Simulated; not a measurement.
`C[SiH](S)N[SiH3]` + `N[Si](N)(O)O` → `N[Si](N)(O)O[SiH3]` + `C[SiH](N)S`  (ligand exchange at the Si–N bond)

Isolated molecules relaxed with PBE0-D4/def2-TZVP; ΔE leaves out vibrations. CCSD(T)/CBS adds triple-zeta CCSD(T) − MP2 to the extrapolated MP2 energy (def2 sets, frozen cores). Each species was taken in one conformer, which may not be the lowest.

| species | CCSD(T)/CBS(def2) energy (Eh) |
| --- | --- |
| `C[SiH](S)N[SiH3]` | -1074.20165 |
| `N[Si](N)(O)O` | -552.63632 |
| `N[Si](N)(O)O[SiH3]` | -842.95670 |
| `C[SiH](N)S` | -783.89968 |

Q: Work out ΔE.

A: ΔE = (-842.95670) + (-783.89968) − (-1074.20165) − (-552.63632) = -0.01841 Eh = -48.3 kJ/mol.

Largest T1 diagnostic among the species: 0.011.

The D4 term adds +3.1 kJ/mol with B3LYP and +1.5 kJ/mol with PBE0; it sums over pairs of atoms, weighted by their polarisabilities, and B3LYP, whose exchange is more repulsive, gets the larger term. In def2-TZVPP, CCSD(T) changes the Hartree–Fock value by +14.2 kJ/mol (the triples alone add +2.1 kJ/mol) and MP2 changes it by +15.4 kJ/mol.

B3LYP here is the variant with VWN-RPA as its local correlation; programs differ in this.

Wall time of a run on species here: PBE0-D4/def2-TZVP vibrational analysis, 2.1 min. It ran on 4 threads (processor not recorded). Development build of the program.
